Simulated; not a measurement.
All-electron atom: K in [Ar] 4s1 (the NIST ground configuration). Calculated with a radial shooting solver on a logarithmic mesh with Libxc functionals: scalar-relativistic Kohn-Sham, PBE, spin-polarised, spherical densities, finite nucleus; open shells are filled with parallel spins first; Fermi nuclear charge, rms radius 3.4349 fm.

Normalised radial functions P(r) = r R(r), r in bohr:

```
   r/bohr * 2p up (the largest magnitude, 1.6, reaches the edge; | marks zero)
 0.006293 *
 0.009693 |*
  0.01493 |*
    0.023 |  *
  0.03542 |      *
  0.05456 |            *
  0.08405 |                        *
   0.1295 |                                       *
   0.1994 |                                                    *
   0.3096 |                                                      *
   0.4769 |                                      *
   0.7346 |                *
    1.132 |   *
    1.743 *
    2.685 *
    4.136 *
     6.37 *
    9.812 *
    15.11 *
    23.28 *
```

2p up: eigenvalue -280.05 eV, 0 radial nodes, <r> = 0.351 bohr, 90 % of the charge inside 0.579 bohr.

The run behind this took 2 s on one thread (processor not recorded).
